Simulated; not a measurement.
Coulomb parameter of the 5f shell of the mendelevium ion Md2+ in the model configuration [Rn] 5f12 7p1, as a second difference U = [E(n + 0.5) + E(n - 0.5) - 2 E(n)] / (0.5)^2 with all orbitals relaxed. "Bare": the charge of the atom changes with n. "Screened": the 7p shell takes up the change at fixed total charge, which measures U(5f,5f) + U(7p,7p) - 2 U(5f,7p). All-electron calculation, Dirac Kohn-Sham, LDA (Slater exchange, Perdew-Wang correlation), spin-unpolarised, spherical densities, finite nucleus; open shells are shared between the two j in proportion to 2j + 1; Fermi nuclear charge, rms radius 5.89 fm (estimated from 0.836 A^(1/3) + 0.57 fm). Program: a radial shooting solver on a logarithmic mesh with Libxc functionals.

\begin{tabular}{lrr}
case & configuration & E - E(n) (eV) \\ \hline
start & [Rn] 5f12 7p1 & 0.000 \\
bare +0.5 & [Rn] 5f12.5 7p1 & -12.291 \\
bare -0.5 & [Rn] 5f11.5 7p1 & 16.071 \\
screened +0.5 & [Rn] 5f12.5 7p0.5 & -7.005 \\
screened -0.5 & [Rn] 5f11.5 7p1.5 & 8.553 \\
\end{tabular}

U(bare) = 15.119 eV, U(screened by 7p) = 6.190 eV.

Run times: 5 timed runs behind this needed 0.2 to 0.22 s of wall time each (median 0.2 s), on one thread (processor not recorded).
